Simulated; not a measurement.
`N=C=C[SiH2][SiH3]` + `BN[SiH3]` → `BN([SiH3])[SiH2][SiH3]` + `C=C=N`  (ligand exchange at the Si–C bond)

Isolated molecules relaxed with PBE0-D4/def2-TZVP; ΔE leaves out vibrations. CCSD(T)/CBS adds triple-zeta CCSD(T) − MP2 to the extrapolated MP2 energy (def2 sets, frozen cores). This one scheme is used for every species. DFT in def2-TZVPP. B3LYP here is the variant with VWN-RPA as its local correlation; programs differ in this. One conformer a species, not always the lowest.

Q: Is it downhill or uphill in electronic energy at CCSD(T)/CBS, and by how much? (An estimate is asked.)

A: The calculation gave: Downhill: ΔE = -17.2 kJ/mol.

Q: What do these levels give: LDA (SPW92), B97M-V, B3LYP-D4, r2SCANh-D4, BHLYP-D4, CAM-B3LYP-D4, ωB97M-V, B3LYP, CCSD/def2-SVP, SCS-MP2/def2-TZVPP, HF/def2-QZVPP, HF/CBS(def2)? (Estimate.)

A: The calculation gave: LDA (SPW92) -10.7, B97M-V -10.9, B3LYP-D4 -15.7, r2SCANh-D4 -11.1, BHLYP-D4 -19.5, CAM-B3LYP-D4 -16.1, ωB97M-V -16.9, B3LYP -5.8, CCSD/def2-SVP -13.1, SCS-MP2/def2-TZVPP -15.6, HF/def2-QZVPP -13.0, HF/CBS(def2) -13.1 kJ/mol.

Q: What do rigid-rotor, harmonic-oscillator terms from PBE0-D4/def2-TZVP frequencies (298.15 K, 1 bar) make of the CCSD(T)/CBS value? (Estimate.)

A: The calculation gave: ΔZPE = -2.7 kJ/mol, ΔH = -19.6 kJ/mol, ΔS = -4 J/(mol·K), ΔG = -18.3 kJ/mol. Modes under 50 cm⁻¹ make the entropy rough.

Largest T1 diagnostic among the species: 0.015.

The D4 term adds −9.9 kJ/mol with B3LYP and −5.4 kJ/mol with PBE0; it sums over pairs of atoms, weighted by their polarisabilities, and B3LYP, whose exchange is more repulsive, gets the larger term. Leaving LDA and LC-ωPBE aside and taking each functional with its dispersion term where it has one, the values, not all of them listed here, spread over 10.7 kJ/mol, from BHLYP-D4 to PBE-D4. LDA lies −8.0 kJ/mol from PBE without D4.

Wall times of runs on species here (6 to 15 atoms): PBE-D4/def2-TZVPP single point (4 runs), 0.6 to 4.2 s each; CCSD(T)/def2-SVP single point (4 runs), 0.4 to 9 s each; B3LYP-D4/def2-TZVPP single point (4 runs), 0.75 to 9.5 s each; B97M-V/def2-TZVPP single point (4 runs), 1.8 to 17 s each; PBE0-D4/def2-TZVP relaxation (4 runs), 7.5 s to 1.9 min each; PBE0-D4/def2-TZVP vibrational analysis (4 runs), 15 s to 5.3 min each. They ran on 4 threads of various Arm Neoverse and Intel Xeon processors. The hosts were shared, and the program was a development build.
